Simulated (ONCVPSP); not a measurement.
**Configuration tests for Hf (ONCV)**

* Element: hafnium (Hf)
* Generator: ONCVPSP 4.0.1
* Type: optimised norm-conserving Vanderbilt (ONCV)
* Functional: revPBE
* Relativity: scalar-relativistic
* Frozen core: [Kr] 4d10 4f14 5s2
* Valence charge: 10
* Reference configuration: 5p6 5d2 6s2
* Partial waves: 6s: rc 2.65 bohr, ncon 3, nbas 6, qcut 1.9 1/bohr, 1 projector; 5p: rc 2.20 bohr, ncon 4, nbas 8, qcut 5.1 1/bohr, 2 projectors, debl 3.3 Ha; 5d: rc 2.05 bohr, ncon 4, nbas 9, qcut 5.6 1/bohr, 2 projectors, debl 0.7 Ha
* Local potential: polynomial inside 1.55 bohr (lpopt 5, dvloc0 0 Ha)
* Core correction: none

Energies are relative to the spin-unpolarised reference configuration 5p6 5d2 6s2; without spin polarisation the order of configurations can differ from experiment. Not all tests gave a result: 1 of 4 tests not solved or not reliable.

| valence configuration | charge | ΔE all-electron (eV) | error AE − PS (meV) |
| --- | --- | --- | --- |
| 5p6 5d2 6s1 | +1 | 7.904 | -1.5 |
| 5p6 5d2 6s0 | +2 | 21.936 | +12 |
| 5p5 5d2 6s2 | +1 | 40.991 | -241 |

Levels in the configuration 5p5 5d2 6s2:

```csv
level,all-electron (eV),pseudo (eV)
5p,-46.937,-47.329
5d,-11.850,-11.917
6s,-12.274,-12.209
```

Note: ghosts flagged at negative energy: s at -94.7 eV; no localised positive-energy state flagged. A true bound ghost makes a file unfit for plane-wave use.

Timing: the ONCVPSP run behind this took 4.5 s of wall time on one thread (processor not recorded).
